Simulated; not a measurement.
`C1C[SiH2][SiH2]1`. The species carries charge 0 and has multiplicity 1.

```xyz
12

C    -0.436   -0.280   -1.074
C    -0.335   -1.122    0.226
Si    0.026    0.294    1.453
Si    0.756    1.129   -0.592
H    -1.442    0.142   -1.170
H    -0.226   -0.837   -1.990
H     0.546   -1.771    0.185
H    -1.201   -1.759    0.420
H     0.891   -0.001    2.627
H    -1.230    0.933    1.937
H     0.479    2.493   -1.121
H     2.171    0.778   -0.901
```

(1) List the harmonic frequencies (cm⁻¹, unscaled) at PBE0-D4/def2-TZVP. (Estimate.)

(2) Is this a minimum?

(3) Give the ideal-gas thermochemistry at 298.15 K and 1 bar (rigid rotor, harmonic oscillator; point group C2, symmetry number 2).

(4) And at 400, 500, 600, 800 and 1000 K?

Answers

(1) The program gave: 149, 292, 416, 416, 472, 529, 628, 661, 672, 688, 762, 769, 861, 935, 939, 951, 1022, 1089, 1202, 1243, 1440, 1448, 2200, 2203, 2213, 2217, 3057, 3058, 3108, 3118.

(2) Yes, all 30 modes are real.

(3) Zero-point energy 231.8 kJ/mol; H(298) − E = 249.9 kJ/mol; entropy 309.1 J/(mol·K), of which translation 164.7, rotation 102.7, vibration 41.7; G(298) − E = 157.8 kJ/mol.

(4) 
| T (K) | H − E (kJ/mol) | S (J/mol/K) | G − E (kJ/mol) |
| --- | --- | --- | --- |
| 400 | 262.1 | 344.0 | 124.5 |
| 500 | 276.6 | 376.2 | 88.5 |
| 600 | 293.0 | 406.1 | 49.3 |
| 800 | 330.3 | 459.7 | -37.4 |
| 1000 | 372.2 | 506.2 | -134.1 |

Wall-clock times of runs on this molecule (12 atoms): PBE0-D4/def2-TZVP relaxation, 18 s; PBE0-D4/def2-TZVP vibrational analysis, 2.7 min. They ran on 4 threads of AMD EPYC 7R13. The hosts were shared with other jobs. The program was a development build.
